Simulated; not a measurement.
Kinetic energies: the exact non-interacting value of the Kohn-Sham orbitals and orbital-free approximations, in hartree. Species: Og [Rn] 5f14 6d10 7s2 7p6; Th4+ [Rn]; Li2+ 1s1; Rg [Rn] 5f14 6d10 7s1. All-electron calculation, non-relativistic Kohn-Sham, PBE, spin-polarised, spherical densities, point nucleus. Program: a radial shooting solver on a logarithmic mesh with Libxc functionals. Every spin shell is full or empty, so the densities are truly spherical. Functionals are evaluated on that one density, not self-consistently.

functional           Og     Th4+     Li2+       Rg
exact           46322.7  24356.2  4.48115  40074.9
Thomas-Fermi      44434    23277   4.1012    38415
von Weizsacker    14386   8288.7   4.4812    12700
TF + vW           58819    31566   8.5824    51115
TF + vW/9         46032    24198   4.5991    39826
TF + vW/5         47311    24935   4.9974    40955
APBEK             46340    24371   4.5706    40097
Thakkar           45910    24162   4.5864    39731
Pearson           45979    24164   4.3721    39778
LKT               52693    28068   7.2780    45717
PG1               51268    27246   6.9486    44459
Ernzerhof         46111    24246   4.7719    39896

Timing: 4 timed runs behind this took 0.09 to 0.54 s of wall time each, on one thread (processor not recorded).
